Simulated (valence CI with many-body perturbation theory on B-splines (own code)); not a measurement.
E1 line list for Mc LXXXIII

Method: valence CI with perturbative core correlation (CI+MBPT): five valence electrons over a frozen Dirac-Fock core [Ar] 3d10, radial functions for each j: 9 s, 9 p, 8 d, 6 f, 3 g, 1 h, with the one-electron correlation potential Σ1 (screened to all orders), the two-electron term Σ2, the three-electron term Σ3, Breit, model QED; selected single and double excitations, second order for the rest (own B-spline code, finite nucleus).

No measured spectrum was set against this ion. As an estimate, large intervals hold to a few tenths of a per cent, small ones and those within an open d or f shell to about a per cent. Among the levels kept, up to 620 cm⁻¹ of a level comes from second order outside the variational space, and about a tenth of that is noise between levels of different J, which matters for small intervals. The start configuration was taken from a lighter ion of the sequence.

Lines 1 to 50 of 233 in falling wavelength, among levels below 16193 × 10³ cm⁻¹, chosen from the strongest by gf and those to the six lowest levels. Wavelengths and rates use the calculated energies. Electric multipoles are in the length gauge, E1 and E2 with the static RPA response of the core. Weak lines are less certain than strong ones. Lines between different terms over intervals too small for the method are left out, as are lines whose strength nearly cancels. The highest levels of a list are the least certain.

Levels are named by their leading jj configuration (3d3/2^4 stands for four electrons in 3d with j = 3/2), which in mixed levels can hold well under half, so a name can repeat and another be missing. Letters in brackets count levels of one name in rising energy.

```csv
λ vac (Å),Upper,Lower,A (s⁻¹),S (a.u.)
69.74,(4s 4p1/2^2 4p3/2 4d3/2) J=5/2 [a],(4s^2 4p1/2 4p3/2 4d3/2) J=3/2 [b],1.12e+10,1.13e-02
67.74,(4s 4p1/2^2 4d3/2^2) J=5/2,(4s^2 4p1/2 4d3/2^2) J=3/2,2.81e+10,2.59e-02
64.36,(4s 4p1/2^2 4p3/2 4d3/2) J=7/2,(4s^2 4p1/2 4p3/2 4d3/2) J=5/2 [b],2.97e+10,3.13e-02
60.50,(4s 4p1/2^2 4p3/2 4d3/2) J=3/2 [b],(4s^2 4p1/2 4p3/2 4d3/2) J=3/2 [b],2.60e+10,1.14e-02
60.46,(4s 4p1/2^2 4d3/2^2) J=1/2,(4s^2 4p1/2 4d3/2^2) J=1/2,8.28e+10,1.81e-02
60.02,(4s 4p1/2^2 4p3/2 4d5/2) J=9/2,(4s^2 4p1/2 4p3/2 4d5/2) J=9/2,3.19e+10,3.40e-02
59.97,(4s 4p1/2^2 4p3/2 4d5/2) J=7/2 [a],(4s^2 4p1/2 4p3/2 4d5/2) J=7/2 [b],1.88e+10,1.60e-02
58.84,(4s 4p1/2^2 4p3/2 4d5/2) J=7/2 [a],(4s^2 4p1/2 4p3/2 4d5/2) J=5/2 [b],2.60e+10,2.09e-02
58.54,(4s 4p1/2^2 4p3/2^2) J=5/2,(4s^2 4p1/2 4p3/2^2) J=5/2,3.63e+10,2.16e-02
58.34,(4s 4p1/2^2 4p3/2 4d3/2) J=1/2 [b],(4s^2 4p1/2 4p3/2 4d3/2) J=1/2 [b],3.48e+10,6.83e-03
57.46,(4s 4p1/2^2 4d3/2^2) J=3/2,(4s^2 4p1/2 4d3/2^2) J=5/2,7.37e+10,2.76e-02
57.29,(4s 4p1/2^2 4p3/2 4d3/2) J=5/2 [b],(4s^2 4p1/2 4p3/2 4d3/2) J=5/2 [b],2.68e+10,1.49e-02
57.17,(4s 4p1/2^2 4p3/2 4d5/2) J=9/2,(4s^2 4p1/2 4p3/2 4d5/2) J=7/2 [a],5.61e+10,5.18e-02
56.90,(4s 4p1/2^2 4p3/2 4d5/2) J=5/2 [a],(4s^2 4p1/2 4p3/2 4d5/2) J=5/2 [a],4.45e+10,2.43e-02
56.90,(4s 4p1/2^2 4p3/2 4d5/2) J=7/2 [b],(4s^2 4p1/2 4p3/2 4d5/2) J=7/2 [b],1.71e+10,1.24e-02
56.89,(4s 4p1/2^2 4p3/2 4d3/2) J=5/2 [a],(4s^2 4p1/2 4p3/2 4d3/2) J=3/2 [a],1.45e+10,7.91e-03
56.67,(4s 4p1/2^2 4p3/2 4d3/2) J=3/2 [a],(4s^2 4p1/2 4p3/2 4d3/2) J=3/2 [a],3.43e+10,1.23e-02
56.47,(4s 4p1/2^2 4p3/2 4d3/2) J=1/2 [a],(4s^2 4p1/2 4p3/2 4d3/2) J=1/2 [a],5.30e+10,9.43e-03
56.34,(4s 4p1/2^2 4p3/2 4d3/2) J=5/2 [a],(4s^2 4p1/2 4p3/2 4d3/2) J=5/2 [a],4.53e+10,2.40e-02
56.21,(4s 4p1/2^2 4p3/2 4d3/2) J=7/2,(4s^2 4p1/2 4p3/2 4d3/2) J=7/2,4.73e+10,3.32e-02
56.20,(4s 4p1/2^2 4p3/2^2) J=5/2,(4s^2 4p1/2 4p3/2^2) J=3/2,5.18e+10,2.72e-02
56.13,(4s 4p1/2^2 4p3/2 4d3/2) J=3/2 [a],(4s^2 4p1/2 4p3/2 4d3/2) J=5/2 [a],3.84e+10,1.34e-02
55.99,(4s 4p1/2^2 4p3/2 4d5/2) J=5/2 [a],(4s^2 4p1/2 4p3/2 4d5/2) J=3/2 [a],5.62e+10,2.92e-02
55.89,(4s 4p1/2^2 4p3/2 4d5/2) J=7/2 [b],(4s^2 4p1/2 4p3/2 4d5/2) J=5/2 [b],2.80e+10,1.93e-02
55.28,(4s 4p1/2^2 4p3/2 4d5/2) J=1/2,(4s^2 4p1/2 4p3/2 4d5/2) J=3/2 [b],9.68e+10,1.61e-02
54.83,(4s 4p1/2^2 4p3/2 4d5/2) J=3/2 [b],(4s^2 4p1/2 4p3/2 4d5/2) J=1/2,4.82e+10,1.57e-02
54.80,(4s 4p1/2^2 4d3/2^2) J=5/2,(4s^2 4p1/2 4d3/2^2) J=5/2,6.60e+10,3.22e-02
54.61,(4s 4p1/2^2 4p3/2^2) J=1/2,(4s^2 4p1/2 4p3/2^2) J=1/2,1.16e+11,1.86e-02
54.44,(4s 4p1/2^2 4p3/2 4d5/2) J=3/2 [b],(4s^2 4p1/2 4p3/2 4d5/2) J=3/2 [b],6.57e+10,2.09e-02
54.04,(4s 4p1/2^2 4p3/2 4d5/2) J=3/2 [a],(4s^2 4p1/2 4p3/2 4d5/2) J=5/2 [a],8.69e+10,2.71e-02
53.78,(4s 4p1/2^2 4p3/2 4d3/2) J=7/2,(4s^2 4p1/2 4p3/2 4d3/2) J=5/2 [a],1.02e+10,6.24e-03
53.21,(4s 4p1/2^2 4p3/2 4d5/2) J=3/2 [a],(4s^2 4p1/2 4p3/2 4d5/2) J=3/2 [a],2.34e+10,6.96e-03
53.16,(4s 4p1/2^2 4p3/2 4d5/2) J=7/2 [a],(4s^2 4p1/2 4p3/2 4d5/2) J=9/2,4.21e+10,2.50e-02
52.27,(4s 4p1/2^2 4p3/2 4d5/2) J=5/2 [b],(4s^2 4p1/2 4p3/2 4d5/2) J=7/2 [b],1.14e+11,4.83e-02
51.41,(4s 4p1/2^2 4p3/2 4d5/2) J=5/2 [b],(4s^2 4p1/2 4p3/2 4d5/2) J=5/2 [b],4.06e+10,1.63e-02
51.35,(4s 4p1/2^2 4p3/2^2) J=3/2,(4s^2 4p1/2 4p3/2^2) J=5/2,1.30e+11,3.48e-02
50.91,(4s 4p1/2^2 4p3/2 4d5/2) J=7/2 [a],(4s^2 4p1/2 4p3/2 4d5/2) J=7/2 [a],1.98e+10,1.03e-02
50.74,(4s 4p1/2^2 4p3/2 4d3/2) J=5/2 [b],(4s^2 4p1/2 4p3/2 4d3/2) J=7/2,1.21e+11,4.68e-02
50.73,(4s 4p1/2^2 4p3/2 4d5/2) J=7/2 [b],(4s^2 4p1/2 4p3/2 4d5/2) J=9/2,7.80e+10,4.02e-02
50.15,(4s 4p1/2^2 4p3/2 4d3/2) J=3/2 [b],(4s^2 4p1/2 4p3/2 4d3/2) J=5/2 [a],6.76e+10,1.68e-02
49.81,(4s 4p1/2^2 4p3/2^2) J=1/2,(4s^2 4p1/2 4p3/2^2) J=3/2,7.99e+08,9.74e-05
49.54,(4s 4p1/2^2 4p3/2^2) J=3/2,(4s^2 4p1/2 4p3/2^2) J=3/2,4.38e+10,1.05e-02
49.16,(4s 4p1/2^2 4p3/2 4d5/2) J=3/2 [b],(4s^2 4p1/2 4p3/2 4d5/2) J=5/2 [a],2.40e+10,5.62e-03
48.79,(4s 4p1/2^2 4p3/2 4d3/2) J=1/2 [b],(4s^2 4p1/2 4p3/2 4d3/2) J=3/2 [a],9.78e+10,1.12e-02
48.68,(4s 4p1/2^2 4p3/2 4d5/2) J=7/2 [b],(4s^2 4p1/2 4p3/2 4d5/2) J=7/2 [a],3.70e+10,1.69e-02
44.59,(4s 4p1/2^2 4p3/2 4d3/2) J=5/2 [a],(4s 4p1/2^2 4p3/2^2) J=3/2,2.41e+10,6.32e-03
44.33,(4s 4p1/2^2 4d3/2^2) J=3/2,(4s 4p1/2^2 4p3/2 4d3/2) J=5/2 [b],7.35e+10,1.26e-02
44.23,(4s^2 4p1/2 4d3/2^2) J=5/2,(4s^2 4p1/2 4p3/2 4d3/2) J=5/2 [b],2.39e+10,6.13e-03
41.71,(4s 4p1/2^2 4d3/2^2) J=5/2,(4s 4p1/2^2 4p3/2 4d3/2) J=3/2 [b],6.24e+10,1.34e-02
41.40,(4s^2 4p1/2 4p3/2 4d3/2) J=5/2 [a],(4s^2 4p1/2 4p3/2^2) J=5/2,5.22e+10,1.10e-02
```

Run time: the run behind this took 3.9 min on one thread of Arm Neoverse V1. The host was shared with other jobs, which can slow a run.
